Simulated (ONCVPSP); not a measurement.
**Cutoff test, curium (Cm), ONCV**

Cm, optimised norm-conserving Vanderbilt (ONCV), made with ONCVPSP 4.0.1 (PBEsol, fully relativistic). Core [Xe] 4f14 5d10, reference 5f7 6s2 6p6 6d1 7s1 7p1. Waves: 6s+7s: rc 2.30 bohr, ncon 4, nbas 8, qcut 5.8 1/bohr, 3 projectors, debl 1.9 Ha; 6p+7p: rc 2.20 bohr, ncon 4, nbas 9, qcut 7.9 1/bohr, 2 projectors; 6d: rc 3.75 bohr, ncon 5, nbas 10, qcut 3.8 1/bohr, 2 projectors, debl 1.9 Ha; 5f: rc 1.00 bohr, ncon 4, nbas 8, qcut 10.8 1/bohr, 1 projector. Local part: polynomial inside 0.80 bohr (lpopt 1, dvloc0 3 Ha). Core correction: none.

Open shells are filled in proportion to 2j + 1.

For each optimised wave give the share of its norm inside rc, the residual kinetic energy above qcut (Ha) and the cutoffs (Ha) for errors of 10, 1, 0.1 and 0.01 mHa per electron.

```json
{"wave": "6s", "norm inside rc": "0.973", "residual KE": "5.3e-07", "10 mHa": "8.2", "1 mHa": "11.0", "0.1 mHa": "13.1", "0.01 mHa": "14.9"}
{"wave": "7s", "norm inside rc": "0.098", "residual KE": "1.3e-06", "10 mHa": "6.7", "1 mHa": "10.6", "0.1 mHa": "13.1", "0.01 mHa": "15.3"}
{"wave": "s projector 3", "norm inside rc": "0.126", "residual KE": "1.4e-05", "10 mHa": "9.5", "1 mHa": "12.8", "0.1 mHa": "15.2", "0.01 mHa": "17.6"}
{"wave": "6p j=3/2", "norm inside rc": "0.800", "residual KE": "3.7e-09", "10 mHa": "12.0", "1 mHa": "16.4", "0.1 mHa": "20.0", "0.01 mHa": "22.9"}
{"wave": "7p j=3/2", "norm inside rc": "0.029", "residual KE": "1.7e-10", "10 mHa": "3.1", "1 mHa": "12.2", "0.1 mHa": "16.7", "0.01 mHa": "20.4"}
{"wave": "6p j=1/2", "norm inside rc": "0.912", "residual KE": "4.8e-09", "10 mHa": "11.3", "1 mHa": "16.5", "0.1 mHa": "20.3", "0.01 mHa": "23.3"}
{"wave": "7p j=1/2", "norm inside rc": "0.034", "residual KE": "9.7e-10", "10 mHa": "4.0", "1 mHa": "12.6", "0.1 mHa": "17.9", "0.01 mHa": "21.7"}
{"wave": "6d j=5/2", "norm inside rc": "0.735", "residual KE": "3.3e-06", "10 mHa": "3.6", "1 mHa": "4.9", "0.1 mHa": "6.0", "0.01 mHa": "7.2"}
{"wave": "d projector 2 j=5/2", "norm inside rc": "0.246", "residual KE": "2.8e-04", "10 mHa": "5.0", "1 mHa": "6.7", "0.1 mHa": "8.4", "0.01 mHa": "28.8"}
{"wave": "6d j=3/2", "norm inside rc": "0.792", "residual KE": "6.4e-06", "10 mHa": "3.9", "1 mHa": "5.1", "0.1 mHa": "6.2", "0.01 mHa": "7.5"}
{"wave": "d projector 2 j=3/2", "norm inside rc": "0.247", "residual KE": "4.3e-04", "10 mHa": "5.3", "1 mHa": "6.9", "0.1 mHa": "10.2", "0.01 mHa": "30.4"}
{"wave": "5f j=7/2", "norm inside rc": "0.387", "residual KE": "7.0e-03", "10 mHa": "55.8", "1 mHa": "160.4", "0.1 mHa": "264.6", "0.01 mHa": "338.7"}
{"wave": "5f j=5/2", "norm inside rc": "0.411", "residual KE": "8.3e-03", "10 mHa": "57.0", "1 mHa": "176.3", "0.1 mHa": "267.0", "0.01 mHa": "343.6"}
```

The occupied waves need 176 Ha and 267 Ha for 1 and 0.1 mHa. Note: ghosts flagged at negative energy: s at -370.3 eV, p3/2 at -259.1 eV, p1/2 at -156.3 eV, d3/2 at -341.4 eV; GHOST(+) flagged for d5/2 at 46.3 eV, s at 267.2 eV. A true bound ghost makes a file unfit for plane-wave use.

Timing: the ONCVPSP run behind this took 13 s of wall time on one thread (processor not recorded).
